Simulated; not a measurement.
The numbers below are computed, except where a source is named.
The polonium ion Po74+, configuration [Ne]. Level of theory: non-relativistic Kohn-Sham, LB94 model potential, spin-polarised, spherical densities, point nucleus; relativity is left out, which matters for an element this heavy (a radial shooting solver on a logarithmic mesh with Libxc functionals).

Unscreened Slater integrals over Kohn-Sham orbitals (eV). They are taken over the spin-up orbitals. Empty in this configuration: 3s.

| integral | value |
|---|---|
| F0(2p,2p) | 394.02 |
| F2(2p,2p) | 189.48 |
| F0(2p,2s) | 354.15 |
| G1(2p,2s) | 195.69 |
| F0(2p,1s) | 530.19 |
| G1(2p,1s) | 105.45 |
| F0(2p,3s) | 185.92 |
| G1(2p,3s) | 20.075 |
| F0(2s,2s) | 329.76 |
| F0(2s,1s) | 460.72 |
| G0(2s,1s) | 46.334 |
| F0(2s,3s) | 180.68 |
| G0(2s,3s) | 15.842 |
| F0(1s,1s) | 1419.1 |
| F0(1s,3s) | 212.86 |
| G0(1s,3s) | 11.715 |
| F0(3s,3s) | 142.18 |

Time and hardware: the run behind this needed 0.05 s on one thread (processor not recorded).
